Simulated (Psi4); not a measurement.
Here is a job for Psi4.
```
memory 2 GB

molecule mol {
-1 2
  C     0.873590    0.230566    1.039059
  C     1.006530   -0.637008   -0.205170
  Si   -0.794151   -0.269222   -0.784211
  C    -0.320921    1.093629    0.649329
  H     1.785977    0.792406    1.308709
  H     0.617169   -0.396613    1.902761
  H     1.773126   -0.246087   -0.884260
  H     1.290369   -1.675189    0.016458
  H    -1.857565   -0.973564   -0.002385
  H    -0.870990   -1.228733   -2.017227
  H     0.017577    2.063452    0.261074
  H    -0.992741    1.310315    1.494512
}

set basis cc-pvdz
set reference uhf
set freeze_core true
set mp2_type conv
set scf_type pk
set puream true
set d_convergence 1e-8

energy('mp2')
print_variables()
```

Task: What total energy does Psi4 1.11 with MP2/cc-pVDZ give?

Result: -407.626121 Ha

Task: What is the nuclear repulsion energy at this geometry, whatever the method and basis?

Result: 165.3930 Eh

A gas-phase anion may not be bound at this level; its total energy then depends strongly on the diffuse functions in the basis.

The total energy belongs to the state on which the SCF converged, which isn't shown to be the lowest.
